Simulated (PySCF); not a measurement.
# `C=C(F)[C@@H](F)CF`: 4 charge schemes on one density

Species: C₄H₅F₃.
Z-matrix (Å and degrees, GFN2-xTB geometry), rows numbered from 1:
```
C 
C   1  1.3166
F   2  1.3527  1  121.07
C   2  1.5060  1  127.50  3   180.00
F   4  1.3732  2  109.03  1    -3.41
C   4  1.5314  2  111.15  1   118.06
F   6  1.3674  4  110.58  2   159.64
H   1  1.0733  2  120.30  3  -179.73
H   1  1.0744  2  121.15  3    -0.44
H   4  1.0998  2  110.46  1  -120.54
H   6  1.0945  4  110.27  2    41.45
H   6  1.0944  4  110.36  2   -81.52
```

Density: PBE0/pcSseg-1 (PySCF); schemes: Mulliken, IAO, Hirshfeld and ESP-fitted. One conformer (not necessarily the lowest) at the GFN2-xTB geometry, without solvent, vibrations or thermal averaging.

Problem. What partial charge does each atom carry?

Solution. In e:

| atom | environment | Mulliken | IAO | Hirshfeld | ESP-fitted |
| --- | --- | --- | --- | --- | --- |
| C1 | terminal =CH2 carbon | -0.180 | -0.372 | -0.128 | -0.566 |
| C2 | vinylic C–F carbon | +0.089 | +0.269 | +0.081 | +0.195 |
| F3 | vinyl fluorine | -0.279 | -0.276 | -0.077 | -0.166 |
| C4 | sp3 C–F carbon | +0.160 | +0.146 | +0.054 | +0.155 |
| F5 | alkyl fluorine | -0.317 | -0.313 | -0.094 | -0.219 |
| C6 | sp3 C–F carbon | +0.178 | +0.029 | +0.016 | +0.040 |
| F7 | alkyl fluorine | -0.330 | -0.319 | -0.117 | -0.228 |
| H8 | vinylic hydrogen | +0.145 | +0.182 | +0.054 | +0.231 |
| H9 | vinylic hydrogen | +0.139 | +0.176 | +0.058 | +0.244 |
| H10 | methine hydrogen | +0.145 | +0.167 | +0.054 | +0.116 |
| H11 | methylene hydrogen | +0.129 | +0.155 | +0.048 | +0.090 |
| H12 | methylene hydrogen | +0.122 | +0.156 | +0.051 | +0.107 |

Mean size of the charges over all atoms: IAO 0.213 e, ESP-fitted 0.196 e, Mulliken 0.184 e, Hirshfeld 0.069 e. Each set sums to the total charge, 0, to within 0.001 e. The ESP scheme fits charges at the nuclei, held to the total charge, to the electrostatic potential on points at 1.4 to 2.0 times the van der Waals radii. The Hirshfeld scheme divides the density at each point in proportion to the densities of the neutral, spherically averaged free atoms.

Lowest charge. The schemes don't all agree: Mulliken F7 (-0.330); IAO C1 (-0.372); Hirshfeld C1 (-0.128); ESP-fitted C1 (-0.566).

Highest charge. The schemes don't all agree: Mulliken C6 (+0.178); IAO C2 (+0.269); Hirshfeld C2 (+0.081); ESP-fitted H9 (+0.244).

Problem. Sum the charges by element.

Solution. 
```json
{"element": "C", "atoms": "4", "Mulliken": "+0.247", "IAO": "+0.072", "Hirshfeld": "+0.023", "ESP-fitted": "-0.176"}
{"element": "F", "atoms": "3", "Mulliken": "-0.926", "IAO": "-0.908", "Hirshfeld": "-0.288", "ESP-fitted": "-0.613"}
{"element": "H", "atoms": "5", "Mulliken": "+0.679", "IAO": "+0.836", "Hirshfeld": "+0.265", "ESP-fitted": "+0.788"}
```

Problem. How many electrons does the Mulliken scheme count on F5?

Solution. Z − q = 9 − (-0.317) = 9.317.

The PBE0/pcSseg-1 NMR shielding run behind this (12 atoms in its input) needed 38 s on one thread of AMD EPYC, with a peak memory of 0.7 GiB. The host was shared with other jobs, which can slow a run.
